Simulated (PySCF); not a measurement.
**(FGaAsH)3 ring: computed shieldings and shifts**

(FGaAsH)3 ring, As3F3Ga3H3, point group C1.

Bonds: Ga1-F2 1.761 Å, Ga1-As3 2.424 Å, Ga1-As9 2.404 Å, As3-Ga4 2.405 Å, Ga4-F5 1.769 Å, Ga4-As6 2.403 Å, As6-Ga7 2.430 Å, Ga7-F8 1.761 Å, Ga7-As9 2.414 Å. As3 carries H10; As6 carries H11; As9 carries H12.

GIAO calculations in PySCF 2.14.0 with density-fitted response routines on the PBE0-D3(BJ)/def2-SVP structure: isolated species, non-relativistic, equivalent atoms averaged; basis pcSseg-1 (pcSseg-2 on Ga).

Q: Give the isotropic shieldings (ppm) with B3LYP, PBE, PBE0.

A: 
| atoms | environment | B3LYP | PBE | PBE0 |
| --- | --- | --- | --- | --- |
| As3/As6/As9 | arsenic bonded to 2 Ga, H | 1691 | 1664 | 1774 |
| Ga1/Ga4/Ga7 | Ga bonded to 2 As, F | 1141 | 1124 | 1191 |
| F2/F5/F8 | fluorine bonded to Ga | 216.5 | 179.5 | 233.0 |
| H10/H11/H12 | hydrogen on an arsenic bonded to 2 Ga | 29.01 | 28.45 | 28.79 |
| HOMO–LUMO gap (eV) | – | 4.49 | 3.24 | 4.89 |

Q: And the chemical shifts, against references computed in the same way?

A: 
| atoms | nucleus, reference | B3LYP | PBE | PBE0 |
| --- | --- | --- | --- | --- |
| As3/As6/As9 | ⁷⁵As, AsH3 | 173 | 207 | 137 |
| Ga1/Ga4/Ga7 | ⁷¹Ga, [Ga(H2O)6]3+ | 658 | 624 | 626 |
| F2/F5/F8 | ¹⁹F, CFCl3 | -44.6 | -34.7 | -55.7 |
| H10/H11/H12 | ¹H, TMS | 2.37 | 2.75 | 2.48 |

Q: Which part of the shielding of As3/As6/As9 depends on the functional?

A: Diamagnetic: B3LYP 2878, PBE 2878, PBE0 2877 ppm; paramagnetic: B3LYP -1187, PBE -1214, PBE0 -1104 ppm. The diamagnetic part, set mainly by inner electrons, hardly moves; the paramagnetic part goes with low-lying magnetically allowed excitations and carries the spread.

Q: What couplings does PBE/pcJ-1 (pcSseg-1 on As, pcSseg-1 on Ga) (spin–dipole term only in couplings to heteroatoms) give?

A: ³J(F2,H10) = 4.9 Hz (averaged over equivalent pairs; isotopes ¹⁹F, ¹H).

Relativistic effects, spin–orbit coupling among them, are left out; they matter for As, Ga and for the light atoms bonded to it. The averaged Ga atoms aren't alike in the static structure (σ from 1132 to 1154 ppm); the average presumes fast exchange among these sites. Unscaled 19F shifts against computed CFCl3 carry errors that often reach 10 to 50 ppm.

Time and hardware: 4 timed runs behind this (inputs of 12 atoms) took 58 to 88 s of wall time each, on 2 threads of AMD EPYC 9R45. Among them: B3LYP/pcSseg-1 Ga:pcSseg-2 NMR shielding, 68 s; PBE/pcSseg-1 Ga:pcSseg-2 NMR shielding, 69 s; PBE0/pcSseg-1 Ga:pcSseg-2 NMR shielding, 88 s. Each time covers all that its run computed. The hosts were shared with other jobs.
